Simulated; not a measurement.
Q: The livermorium ion Lv13+ is in [Rn] 5f14 6d3. All-electron calculation, scalar-relativistic Kohn-Sham, PBE, spin-polarised, spherical densities, finite nucleus; Fermi nuclear charge, rms radius of each element as measured or else 0.836 A^(1/3) + 0.57 fm. Program: a radial shooting solver on a logarithmic mesh with Libxc functionals. Open shells are filled with parallel spins first. One electron is removed from 6p, 5f, 6s, 6d in turn, with full relaxation. Which removal costs least, and what does each cost?

A: 6d 222.05 eV; 6p 298.97 eV; 5f 345.88 eV; 6s 403.96 eV. The 6d electron leaves first.

Cost: 5 timed runs behind this took 0.28 to 0.33 s of wall time each (median 0.32 s), on one thread (processor not recorded).
